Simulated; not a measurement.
Results of a calculation; reference values are marked as such.
Np2+, configuration [Rn] 5f5 (the NIST ground configuration). Level of theory: Dirac Kohn-Sham, PBE, spin-unpolarised, spherical densities, finite nucleus; open shells are shared between the two j in proportion to 2j + 1; Fermi nuclear charge, rms radius 5.7436 fm (a radial shooting solver on a logarithmic mesh with Libxc functionals).

Normalised radial functions P(r) = r R(r) (large component), r in bohr:

r           5d3/2    6d3/2
0.001626   0.0002   0.0001
0.002221   0.0004   0.0001
0.003059   0.0009   0.0002
0.004179   0.0018   0.0005
0.005754   0.0039   0.0011
0.007861   0.0081   0.0022
0.01083    0.0172   0.0047
0.01479    0.0351   0.0096
0.02021    0.0698   0.0191
0.02783    0.1340   0.0366
0.03801    0.2345   0.0641
0.05235    0.3698   0.1009
0.07152    0.4824   0.1313
0.09849    0.4583   0.1238
0.1346     0.1718   0.0441
0.1838    -0.3342  -0.0943
0.2531    -0.7007  -0.1888
0.3458    -0.4396  -0.1035
0.4763     0.4255   0.1407
0.6507     1.1583   0.2968
0.896      1.1818   0.1533
1.224      0.6925  -0.2130
1.672      0.2462  -0.5481
2.303      0.0477  -0.6666
3.146      0.0048  -0.5512
4.333      0.0002  -0.3169
5.919      0.0000  -0.1170
8.152      0.0000  -0.0226
11.14      0.0000  -0.0020

5d3/2: eigenvalue -118.31 eV, 2 radial nodes at r = 0.151, 0.413 bohr, <r> = 0.849 bohr, 90 % of the charge inside 1.24 bohr. 6d3/2 (empty): eigenvalue -13.473 eV, 3 radial nodes at r = 0.150, 0.401, 1.03 bohr, <r> = 2.76 bohr, 90 % of the charge inside 4.16 bohr.

Run time: the run behind this took 0.29 s of wall time on one thread (processor not recorded).
